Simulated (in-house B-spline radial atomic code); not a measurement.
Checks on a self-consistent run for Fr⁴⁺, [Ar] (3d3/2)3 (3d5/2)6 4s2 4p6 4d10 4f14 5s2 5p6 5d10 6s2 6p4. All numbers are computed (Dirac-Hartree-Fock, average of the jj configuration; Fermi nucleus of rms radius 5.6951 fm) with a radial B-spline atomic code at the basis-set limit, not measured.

```json
{"orbital": "1s1/2", "q": "2", "ε (Eh)": "-3748.28277", "<1/r>": "111.258", "<r²>": "0.000305672", "small-component weight": "0.11186"}
{"orbital": "2s1/2", "q": "2", "ε (Eh)": "-696.13309", "<1/r>": "27.8359", "<r²>": "0.00453712", "small-component weight": "0.026125"}
{"orbital": "2p1/2", "q": "2", "ε (Eh)": "-669.05781", "<1/r>": "27.7467", "<r²>": "0.00316771", "small-component weight": "0.026203"}
{"orbital": "2p3/2", "q": "4", "ε (Eh)": "-562.14789", "<1/r>": "21.3629", "<r²>": "0.00433639", "small-component weight": "0.022636"}
{"orbital": "3s1/2", "q": "2", "ε (Eh)": "-177.37726", "<1/r>": "10.2264", "<r²>": "0.0291274", "small-component weight": "0.0089625"}
{"orbital": "3p1/2", "q": "2", "ε (Eh)": "-165.00793", "<1/r>": "10.1166", "<r²>": "0.0263652", "small-component weight": "0.0088876"}
{"orbital": "3p3/2", "q": "4", "ε (Eh)": "-140.58114", "<1/r>": "8.44975", "<r²>": "0.0324433", "small-component weight": "0.0078754"}
{"orbital": "3d3/2", "q": "3", "ε (Eh)": "-121.42247", "<1/r>": "8.30022", "<r²>": "0.024888", "small-component weight": "0.0076743"}
{"orbital": "3d5/2", "q": "6", "ε (Eh)": "-116.35806", "<1/r>": "7.97843", "<r²>": "0.0261492", "small-component weight": "0.0074667"}
{"orbital": "4s1/2", "q": "2", "ε (Eh)": "-46.25850", "<1/r>": "4.3747", "<r²>": "0.136074", "small-component weight": "0.0031802"}
{"orbital": "4p1/2", "q": "2", "ε (Eh)": "-40.82225", "<1/r>": "4.26574", "<r²>": "0.136761", "small-component weight": "0.0030833"}
{"orbital": "4p3/2", "q": "4", "ε (Eh)": "-34.41571", "<1/r>": "3.70798", "<r²>": "0.163906", "small-component weight": "0.0027167"}
{"orbital": "4d3/2", "q": "4", "ε (Eh)": "-25.61442", "<1/r>": "3.54835", "<r²>": "0.165285", "small-component weight": "0.0025536"}
{"orbital": "4d5/2", "q": "6", "ε (Eh)": "-24.45750", "<1/r>": "3.3991", "<r²>": "0.174189", "small-component weight": "0.0024115"}
{"orbital": "4f5/2", "q": "6", "ε (Eh)": "-12.85195", "<1/r>": "3.10912", "<r²>": "0.173555", "small-component weight": "0.0020625"}
{"orbital": "4f7/2", "q": "8", "ε (Eh)": "-12.61627", "<1/r>": "3.07116", "<r²>": "0.177222", "small-component weight": "0.0020338"}
{"orbital": "5s1/2", "q": "2", "ε (Eh)": "-11.20160", "<1/r>": "1.87748", "<r²>": "0.61805", "small-component weight": "0.00092895"}
{"orbital": "5p1/2", "q": "2", "ε (Eh)": "-9.08485", "<1/r>": "1.76733", "<r²>": "0.683759", "small-component weight": "0.00084515"}
{"orbital": "5p3/2", "q": "4", "ε (Eh)": "-7.67682", "<1/r>": "1.56885", "<r²>": "0.81974", "small-component weight": "0.00072719"}
{"orbital": "5d3/2", "q": "4", "ε (Eh)": "-4.45914", "<1/r>": "1.35049", "<r²>": "1.08123", "small-component weight": "0.00056341"}
{"orbital": "5d5/2", "q": "6", "ε (Eh)": "-4.25866", "<1/r>": "1.30253", "<r²>": "1.14335", "small-component weight": "0.00052937"}
{"orbital": "6s1/2", "q": "2", "ε (Eh)": "-2.80856", "<1/r>": "0.788231", "<r²>": "3.07451", "small-component weight": "0.00021829"}
{"orbital": "6p1/2", "q": "1.3333", "ε (Eh)": "-2.19332", "<1/r>": "0.709559", "<r²>": "3.74459", "small-component weight": "0.00018202"}
{"orbital": "6p3/2", "q": "2.6667", "ε (Eh)": "-1.94515", "<1/r>": "0.637265", "<r²>": "4.48644", "small-component weight": "0.00015277"}
```

Electron-electron repulsion V_ee = 8536.7027 hartree.

Problem. What total energy follows from the eigenvalues?

Solution. The eigenvalues count the repulsion twice, so E = Σqε - V_ee = -15652.516 - 8536.703 = -24189.218 hartree; the run printed -24189.218.

Problem. Does the Dirac virial theorem hold?

Solution. For a point nucleus E = -2c²Σq·w, with w the small-component weight. Here Σq·w = 0.64364 and c = 137.0360, so the ratio E/(-2c²Σq·w) is 1.000651; the finite nucleus accounts for the departure from 1.

Problem. What diamagnetic shielding (Lamb formula) and susceptibility (Langevin formula) do the radii give?

Solution. σ = (α²/3)Σq<1/r> = 707.318/(3·137.036²) = 12555 ppm, and χ = -0.79199×10⁻⁶·Σq<r²> = -36.47×10⁻⁶ cm³/mol with Σq<r²> = 46.046 bohr². Both are non-relativistic formulas without the paramagnetism of open shells; for so heavy an element the full relativistic shielding is larger by tens of per cent and can be twice as large.

The run behind this took 1.5 s (wall time) on one thread (processor not recorded).
